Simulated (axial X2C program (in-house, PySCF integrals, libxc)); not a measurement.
# Potential curves of RgF, non-relativistic

All values were computed with an axial X2C code built on PySCF integrals. The Hamiltonian is the X2C one with the speed of light multiplied by 100, which is the non-relativistic limit. Basis: Rg dyall-v2z [11s10p8d6f], F dyall-v2z [5s4p1d] (cores contracted in-house); Gaussian nuclei, density fitting, unrestricted open shells. Masses: Rg 282 u (mass number), F 18.998 u.

State: M_S = 0, Λ = 0 (closed shell). Energies in kJ/mol from the fragments at the same level (Rg + F). Fits are polynomials in 1 − R0/R over 0.85 to 1.23 times the lowest point R0.

```tsv
R (Å)	PBE50	MP2	PBE0
1.9766	-234.53	-239.23	-254.00
2.0675	-278.44	-286.18	-297.63
2.1357	-296.15	-305.82	-315.48
2.2038	-304.48	-315.81	-324.16
2.2720	-305.93	-318.66	-326.10
2.3515	-301.41	-315.44	-322.25
2.4310	-292.27	-307.27	-313.86
2.5333	-276.21	-292.03	-298.84
2.6582	-253.02	-269.23	-276.98
2.8400	-216.87	-232.69	-242.86
```

Correlated methods: 18 electrons correlated (number of frozen shells: Rg 6 s, 5 p, 3 d, 2 f; F 1 s), 148 virtual spin orbitals or spinors in MP2.

The state is one determinant whose occupation by symmetry is held fixed; it was picked as the lowest of a PBE0 search that is not exhaustive. The closed shell is kept restricted, so the energy runs too high when the bond is stretched far. Dissociation energies refer to the lowest single-determinant-based atoms at the same level and basis. MP2 and coupled cluster on one determinant become unreliable at the stretched end.

Q: Fit the PBE50 curve near its minimum: give the equilibrium distance, the harmonic wavenumber and the well depth.

A: At PBE50, non-rel.: Re = 2.255 Å, ωe ≈ 429 cm⁻¹, De = 3.17 eV to Rg + F; Be follows as 0.186 cm⁻¹.

Q: Fit the MP2 curve near its minimum: give the equilibrium distance, the harmonic wavenumber and the well depth.

A: At MP2, non-rel.: Re = 2.271 Å, ωe ≈ 423 cm⁻¹, De = 3.30 eV to Rg + F; Be follows as 0.184 cm⁻¹.

Q: Fit the PBE0 curve near its minimum: give the equilibrium distance, the harmonic wavenumber and the well depth.

A: At PBE0, non-rel.: Re = 2.261 Å, ωe ≈ 418 cm⁻¹, De = 3.38 eV to Rg + F; Be follows as 0.185 cm⁻¹.

Run times: 3 timed runs behind this (inputs of 2 atoms) needed 2.3 to 3.1 s of wall time each, on one thread of Intel Xeon at 2.3 GHz. The hosts were shared with other jobs, which can slow a run.
